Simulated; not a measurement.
Reactions of C₂H₆BClOSi, SMILES `C=C[SiH2]B(O)Cl`.

Calculated with an electronic-structure code (gas phase, PBE0-D4/def2-TZVP geometries, no zero-point term in ΔE). CCSD(T)/CBS is the MP2 limit (def2-TZVPP, def2-QZVPP) plus CCSD(T) − MP2 in def2-TZVPP, frozen cores. This one scheme is used for every species. Functionals use def2-TZVPP. Elements past krypton have def2 core potentials. For I, Se outer-core shells are correlated without core-valence functions, which leaves a few kJ/mol of doubt a bond. Scalar relativity is left out up to krypton. One conformer a species, not always the lowest.

| reaction | PBE-D4 (eV) | ωB97X-V (eV) | B2PLYP (eV) | CCSD(T)/CBS(def2) (eV) |
| --- | --- | --- | --- | --- |
| `C=C[SiH2]B(O)Cl` + `N[SiH2][AlH2]` → `C=CN[SiH2][AlH2]` + `OB([SiH3])Cl` | -0.52 | -0.36 | -0.28 | -0.25 |
| `C=C[SiH2]B(O)Cl` + HCl → `C=C[SiH2]Cl` + `OBCl` | -1.16 | -1.30 | -1.37 | -1.30 |
| `C=C[SiH2]B(O)Cl` + `N[SiH3]` → `N[SiH2]B(O)Cl` + `C=C[SiH3]` | -0.02 | -0.02 | -0.03 | -0.02 |
| `C=C[SiH2]B(O)Cl` + HI → `C=C[SiH2]I` + `OBCl` | -1.09 | -1.17 | -1.24 | -1.23 |
| `C=C[SiH2]B(O)Cl` + `BN` → `BN[SiH2]C=C` + `OBCl` | -0.53 | -0.70 | -0.77 | -0.74 |
| `C=C[SiH2]B(O)Cl` + `N[SiH](Cl)Cl` → `C=C[SiH2]N[SiH](Cl)Cl` + `OBCl` | -0.75 | -0.89 | -0.90 | -0.92 |
| `C=C[SiH2]B(O)Cl` + `N=C[SeH]` → `C=C[Se]C=N` + `OB([SiH3])Cl` | 0.19 | 0.27 | 0.22 | 0.26 |

Largest T1 diagnostic: 0.016, for `C=CN[SiH2][AlH2]`.

Wall times of runs on species here (2 to 14 atoms): PBE-D4/def2-TZVPP single point (18 runs), 0.25 to 6 s each on 2 to 4 threads, plus one NVIDIA H100 GPU for one of the runs; PBE0-D4/def2-TZVP vibrational analysis (13 runs), 1.5 s to 5 min each on 2 to 4 threads. They ran on various AMD EPYC and Arm Neoverse processors (where recorded). Some hosts and some GPUs were shared, so the times are rough. The program was a development build.
